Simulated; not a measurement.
## Nudged elastic band run: CH6AlBO

input.yaml

```yaml
crystal:
  periodic: [false, false, false]
  atoms:
    - { symbol: B, position_ang: [-0.975344, 1.66671, -0.322938] }
    - { symbol: O, position_ang: [-0.033681, 1.047621, 0.408574] }
    - { symbol: C, position_ang: [-0.104516, -0.428035, 0.608405] }
    - { symbol: Al, position_ang: [1.348033, -1.379905, -0.260756] }
    - { symbol: H, position_ang: [-1.877611, 1.090414, -0.812374] }
    - { symbol: H, position_ang: [-0.846417, 2.826863, -0.453671] }
    - { symbol: H, position_ang: [-1.096701, -0.800923, 0.27781] }
    - { symbol: H, position_ang: [-0.074861, -0.578643, 1.708401] }
    - { symbol: H, position_ang: [2.240174, -0.662627, -1.227208] }
    - { symbol: H, position_ang: [1.504024, -2.832675, 0.076759] }
basis:
  gaussian: { orbitals: STO-3G }
hamiltonian:
  xc: b3lyp
neb:
  order_check: false
  images: 9
  f_tol: 0.05
  max_iterations: 60
  final_atoms:
    - { symbol: B, position_ang: [-0.70309741, 1.29080529, -0.52280589] }
    - { symbol: O, position_ang: [-0.89720749, 0.84808569, 0.7227085] }
    - { symbol: C, position_ang: [-0.14502091, -0.41091469, 1.07601151] }
    - { symbol: Al, position_ang: [0.89294386, -0.9548705, -0.4958869] }
    - { symbol: H, position_ang: [0.03308075, 0.68914005, -1.2719585] }
    - { symbol: H, position_ang: [-1.23662712, 2.25986015, -0.90839193] }
    - { symbol: H, position_ang: [-0.92363645, -1.12536213, 1.41403424] }
    - { symbol: H, position_ang: [0.44342606, -0.14992544, 1.97960842] }
    - { symbol: H, position_ang: [2.3245812, -0.52059854, -0.577227] }
    - { symbol: H, position_ang: [0.29465751, -1.97741988, -1.41309044] }
  initial_path:
    images:
      - { positions_ang: [[-0.975344, 1.66671, -0.322938], [-0.033681, 1.047621, 0.408574], [-0.104516, -0.428035, 0.608405], [1.348033, -1.379905, -0.260756], [-1.877611, 1.090414, -0.812374], [-0.846417, 2.826863, -0.453671], [-1.096701, -0.800923, 0.27781], [-0.074861, -0.578643, 1.708401], [2.240174, -0.662627, -1.227208], [1.504024, -2.832675, 0.076759]] }
      - { positions_ang: [[-0.97909199, 1.64863289, -0.32630855], [0.0130214, 1.05652744, 0.37322428], [-0.09611298, -0.38412198, 0.62098356], [1.33939723, -1.39219853, -0.26230617], [-1.74412608, 1.16184807, -0.95935111], [-1.04049478, 2.70723369, -0.30963647], [-1.08398485, -0.75427361, 0.30852751], [-0.01704826, -0.5258616, 1.72010075], [2.24774316, -0.69997528, -1.2369736], [1.44379714, -2.8690111, 0.07474179]] }
      - { positions_ang: [[-0.98283998, 1.63055578, -0.3296791], [0.05972381, 1.06543389, 0.33787455], [-0.08770995, -0.34020897, 0.63356212], [1.33076146, -1.40449206, -0.26385634], [-1.61064116, 1.23328214, -1.10632822], [-1.23457256, 2.58760438, -0.16560194], [-1.0712687, -0.70762421, 0.33924503], [0.04076448, -0.47308019, 1.73180051], [2.25531233, -0.73732357, -1.24673919], [1.38357028, -2.90534719, 0.07272458]] }
      - { positions_ang: [[-0.98658797, 1.61247867, -0.33304965], [0.10642621, 1.07434033, 0.30252483], [-0.07930693, -0.29629595, 0.64614068], [1.32212569, -1.41678559, -0.26540651], [-1.47715624, 1.30471622, -1.25330532], [-1.42865035, 2.46797507, -0.02156741], [-1.05855255, -0.66097482, 0.36996254], [0.09857722, -0.42029879, 1.74350026], [2.26288149, -0.77467185, -1.25650479], [1.32334342, -2.94168329, 0.07070737]] }
      - { positions_ang: [[-0.99033596, 1.59440156, -0.33642021], [0.15312862, 1.08324678, 0.2671751], [-0.0709039, -0.25238293, 0.65871924], [1.31348992, -1.42907913, -0.26695668], [-1.34367132, 1.37615029, -1.40028243], [-1.62272813, 2.34834575, 0.12246712], [-1.0458364, -0.61432542, 0.40068006], [0.15638996, -0.36751738, 1.75520002], [2.27045066, -0.81202013, -1.26627038], [1.26311655, -2.97801938, 0.06869016]] }
      - { positions_ang: [[-0.99408395, 1.57632446, -0.33979076], [0.19983102, 1.09215322, 0.23182538], [-0.06250088, -0.20846992, 0.6712978], [1.30485415, -1.44137266, -0.26850685], [-1.2101864, 1.44758436, -1.54725954], [-1.81680591, 2.22871644, 0.26650164], [-1.03312025, -0.56767603, 0.43139757], [0.2142027, -0.31473598, 1.76689977], [2.27801982, -0.84936842, -1.27603598], [1.20288969, -3.01435548, 0.06667295]] }
      - { positions_ang: [[-0.93588664, 1.51922062, -0.37639378], [-0.01957668, 1.04333972, 0.330002], [-0.07900488, -0.24895887, 0.75224054], [1.22247209, -1.34407223, -0.31398286], [-0.96153297, 1.2958955, -1.49219933], [-1.70077015, 2.23494518, 0.03152293], [-1.01122349, -0.67921325, 0.6279249], [0.26004737, -0.28177387, 1.8094415], [2.2873321, -0.78361444, -1.13627418], [1.02124326, -2.80696836, -0.22927973]] }
      - { positions_ang: [[-0.87768933, 1.46211679, -0.41299681], [-0.23898438, 0.99452621, 0.42817863], [-0.09550889, -0.28944783, 0.83318328], [1.14009003, -1.24677179, -0.35945887], [-0.71287954, 1.14420664, -1.43713912], [-1.5847344, 2.24117393, -0.20345579], [-0.98932673, -0.79075047, 0.82445224], [0.30589204, -0.24881176, 1.85198323], [2.29664437, -0.71786047, -0.99651239], [0.83959682, -2.59958124, -0.52523241]] }
      - { positions_ang: [[-0.81949202, 1.40501296, -0.44959984], [-0.45839209, 0.9457127, 0.52635525], [-0.11201289, -0.32993678, 0.91412602], [1.05770798, -1.14947136, -0.40493488], [-0.46422611, 0.99251777, -1.38207892], [-1.46869864, 2.24740267, -0.4384345], [-0.96742997, -0.90228769, 1.02097957], [0.35173671, -0.21584966, 1.89452496], [2.30595665, -0.65210649, -0.85675059], [0.65795038, -2.39219412, -0.82118508]] }
      - { positions_ang: [[-0.76129472, 1.34790912, -0.48620286], [-0.67779979, 0.8968992, 0.62453187], [-0.1285169, -0.37042574, 0.99506876], [0.97532592, -1.05217093, -0.45041089], [-0.21557268, 0.84082891, -1.32701871], [-1.35266288, 2.25363141, -0.67341322], [-0.94553321, -1.01382491, 1.21750691], [0.39758138, -0.18288755, 1.93706669], [2.31526892, -0.58635252, -0.7169888], [0.47630395, -2.184807, -1.11713776]] }
      - { positions_ang: [[-0.70309741, 1.29080529, -0.52280589], [-0.89720749, 0.84808569, 0.7227085], [-0.14502091, -0.41091469, 1.07601151], [0.89294386, -0.9548705, -0.4958869], [0.03308075, 0.68914005, -1.2719585], [-1.23662712, 2.25986015, -0.90839193], [-0.92363645, -1.12536213, 1.41403424], [0.44342606, -0.14992544, 1.97960842], [2.3245812, -0.52059854, -0.577227], [0.29465751, -1.97741988, -1.41309044]] }
```

Run as:

```bash
$ dft run input.yaml --threads 1 --pin off --max-ram 2048MiB --backend cpu --events-out ev --progress --plain --runs-dir out
```

Output, in part (warnings, iteration lines, the closing report on the highest movable image, with atoms numbered from 0):

```
NEB end point (image 0): max|allowed force component| = 8.815e-3 eV/Å (the criterion of neb.relax_end_points is 1.000e-2)
NEB end point (image 10): max|allowed force component| = 1.204e-2 eV/Å (the criterion of neb.relax_end_points is 1.000e-2)
NEB iter   1: max|band force component| = 1.632e1 eV/Å  barrier→ = 3.3740 eV  barrier← = 3.5410 eV  Δτ_max = 0.1990 Å  (233 SCF iters)
NEB iter   2: max|band force component| = 2.829e0 eV/Å  barrier→ = 1.3918 eV  barrier← = 1.5589 eV  Δτ_max = 0.2000 Å  (252 SCF iters)
NEB iter   3: max|band force component| = 1.816e0 eV/Å  barrier→ = 1.1812 eV  barrier← = 1.3482 eV  Δτ_max = 0.1992 Å  (233 SCF iters)
NEB iter   4: max|band force component| = 1.119e0 eV/Å  barrier→ = 0.6995 eV  barrier← = 0.8666 eV  Δτ_max = 0.2000 Å  (261 SCF iters)
NEB iter   5: max|band force component| = 1.031e0 eV/Å  barrier→ = 0.3371 eV  barrier← = 0.5041 eV  Δτ_max = 0.2000 Å  (225 SCF iters)
NEB iter   6: max|band force component| = 6.706e-1 eV/Å  barrier→ = 0.1234 eV  barrier← = 0.2904 eV  Δτ_max = 0.1989 Å  (225 SCF iters)
NEB iter   7: max|band force component| = 6.645e-1 eV/Å  barrier→ = 0.0538 eV  barrier← = 0.2209 eV  Δτ_max = 0.1989 Å  (230 SCF iters)
NEB iter   8: max|band force component| = 7.412e-1 eV/Å  barrier→ = 0.0442 eV  barrier← = 0.2112 eV  Δτ_max = 0.0999 Å  (229 SCF iters)
NEB iter   9: max|band force component| = 2.249e-1 eV/Å  barrier→ = 0.0189 eV  barrier← = 0.1860 eV  CI = image 4  Δτ_max = 0.1299 Å  (229 SCF iters)
NEB iter  10: max|band force component| = 4.166e-1 eV/Å  barrier→ = 0.0309 eV  barrier← = 0.1980 eV  CI = image 3  Δτ_max = 0.0649 Å  (228 SCF iters)
NEB iter  11: max|band force component| = 5.612e-1 eV/Å  barrier→ = 0.0325 eV  barrier← = 0.1996 eV  CI = image 3  Δτ_max = 0.0325 Å  (224 SCF iters)
NEB iter  12: max|band force component| = 3.075e-1 eV/Å  barrier→ = 0.0260 eV  barrier← = 0.1930 eV  CI = image 3  Δτ_max = 0.0650 Å  (206 SCF iters)
NEB iter  13: max|band force component| = 1.125e-1 eV/Å  barrier→ = 0.0187 eV  barrier← = 0.1858 eV  CI = image 3  Δτ_max = 0.1069 Å  (210 SCF iters)
NEB iter  14: max|band force component| = 2.787e-1 eV/Å  barrier→ = 0.0210 eV  barrier← = 0.1881 eV  CI = image 4  Δτ_max = 0.0538 Å  (203 SCF iters)
NEB iter  15: max|band force component| = 1.081e-1 eV/Å  barrier→ = 0.0184 eV  barrier← = 0.1855 eV  CI = image 3  Δτ_max = 0.0618 Å  (206 SCF iters)
NEB iter  16: max|band force component| = 4.344e-2 eV/Å  barrier→ = 0.0176 eV  barrier← = 0.1847 eV  CI = image 3  Δτ_max = 0.0000 Å  (384 SCF iters)
Total energy: -10327.02848845 eV, -379.5112970393 hartree
Atom 0 at    -0.853691     1.545962    -0.423314 Å, force     0.002034     0.001472     0.006900 eV/Å
Atom 1 at    -0.256829     1.069508     0.683695 Å, force    -0.004059     0.000785    -0.004762 eV/Å
Atom 2 at    -0.105755    -0.411124     0.836117 Å, force    -0.001453    -0.002940    -0.000322 eV/Å
Atom 3 at     1.167236    -1.247265    -0.365968 Å, force     0.004966     0.002499     0.005137 eV/Å
Atom 4 at    -1.252207     0.844955    -1.281488 Å, force    -0.002510    -0.004164     0.001684 eV/Å
Atom 5 at    -0.958048     2.713360    -0.493079 Å, force     0.004446     0.000507    -0.005341 eV/Å
Atom 6 at    -1.109252    -0.875082     0.738727 Å, force    -0.001778     0.000772     0.002491 eV/Å
Atom 7 at     0.184475    -0.557097     1.897676 Å, force     0.000743    -0.000218    -0.001561 eV/Å
Atom 8 at     1.897661    -0.408832    -1.369837 Å, force    -0.000842     0.002818     0.000792 eV/Å
Atom 9 at     1.369509    -2.725584    -0.219526 Å, force    -0.001548    -0.001529    -0.005018 eV/Å
Dipole moment:     0.195619    -0.507580     0.080764 e Å
```

It converged. A vibrational analysis at the climbing image gives one clearly imaginary mode, 69i cm⁻¹: a first-order saddle point. Limits of this set-up: minimal basis.

Final band (atoms are numbered from 1 in the order of the input):

```tsv
image	path coordinate (Å)	energy (eV)	dihedral B1–O2–C3–Al4 (°)
0	0.00	0.000	113
1	0.42	0.005	99
2	0.85	0.014	85
3	1.27	0.018	70
4	1.70	0.013	58
5	2.12	0.001	47
6	2.54	-0.023	37
7	2.97	-0.066	29
8	3.39	-0.122	21
9	3.81	-0.158	11
10	4.24	-0.167	0
```

The run took 4.1 min on 1 thread of Arm Neoverse V1, with other jobs on the host, peak memory 0.09 GiB.
